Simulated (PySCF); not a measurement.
C₂H₆OSSi.
Bonds: C1–C2, C2–O3 (double), C2–S4, S4–Si5. Hydrogens: H6, H7, H8 on C1; H9, H10, H11 on Si5.

Method used: PySCF, PBE0-D3(BJ)/def2-SVP geometry optimisation, gas phase.

(1) Give the optimised bond lengths and angles.

Results:

(1) 
```tsv
bond	length (Å)
C1–C2	1.502
C2=O3	1.203
C2–S4	1.798
S4–Si5	2.169
C1–H6, C1–H7, C1–H8	1.099
Si5–H9, Si5–H10, Si5–H11	1.489
```

Bonds in one row agree within 0.01 Å and their mean is given. A selection of angles:
```tsv
angle	degrees
C2–C1–H6	110.1
H6–C1–H7	107.4
H6–C1–H8	110.2
C1–C2–O3	124.4
C1–C2–S4	113.9
O3–C2–S4	121.6
C2–S4–Si5	95.3
S4–Si5–H9	110.9
S4–Si5–H11	102.9
H9–Si5–H10	111.8
H9–Si5–H11	110.0
```

Dihedral angles: C1–C2–S4–Si5 -179° (antiperiplanar).

The 5 heavy atoms lie in one plane (0.007 Å rms). Si5 (SiH3 silicon) is distorted tetrahedral (angles from 102.9° to 111.8°).

Point group: Cs (every atom within 0.08 Å of its image). No PBE0-D3(BJ)/def2-SVP frequencies stand behind this structure, so it isn't proved a minimum. The numbers are those of one conformer.

The run took 30 s of wall time on one thread of an Arm Neoverse V1, shared host with 64 logical CPUs at a one-minute load of 30, and the process peaked at 0.45 GiB of memory. This is the geometry optimisation.
